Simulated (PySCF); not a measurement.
Ga2(mu-NMe2)2(H)4, C4H16Ga2N2, singlet (GFN2-xTB optimised geometry):

```
24

Ga    -1.588     0.324     0.000
Ga     0.475    -0.164    -1.971
N      0.443     0.324     0.000
C      1.002    -0.731     0.845
C      1.046     1.621     0.310
H      2.085    -0.830     0.690
H      0.810    -0.529     1.907
H      0.525    -1.682     0.581
H      0.857     1.904     1.354
H      2.130     1.604     0.137
H      0.599     2.378    -0.343
H     -2.127     1.780     0.000
H     -2.130    -0.748     0.985
N     -1.540    -0.410    -1.893
C     -2.282     0.390    -2.867
C     -1.934    -1.817    -1.957
H     -2.090     0.043    -3.891
H     -3.362     0.345    -2.674
H     -1.955     1.432    -2.784
H     -3.002    -1.938    -1.733
H     -1.728    -2.240    -2.950
H     -1.357    -2.378    -1.214
H      0.833     1.080    -2.829
H      1.181    -1.531    -2.180
```

Level of theory: PySCF with B3LYP/def2-SVP.

### Question
What are the frontier orbital energies and the dipole moment?

### Answer
HOMO-2 -7.71 eV, HOMO-1 -7.36 eV, HOMO -6.98 eV, LUMO 0.00 eV, LUMO+1 0.87 eV; dipole moment 0.44 D.

On the same geometry PBE/def2-SVP (PySCF) gives HOMO-2 -6.64 eV, HOMO-1 -6.27 eV, HOMO -5.93 eV, LUMO -0.58 eV, LUMO+1 0.22 eV; dipole moment 0.44 D.

Meta-Löwdin charges at B3LYP/def2-SVP: Ga1 0.28, Ga2 0.28, N3 -0.31, C4 -0.17, C5 -0.17, H6 0.09, H7 0.09, H8 0.10, H9 0.09, H10 0.09, H11 0.11, H12 -0.10, H13 -0.10, N14 -0.31, C15 -0.17, C16 -0.17, H17 0.09, H18 0.09, H19 0.11, H20 0.09, H21 0.09, H22 0.10, H23 -0.10, H24 -0.10.
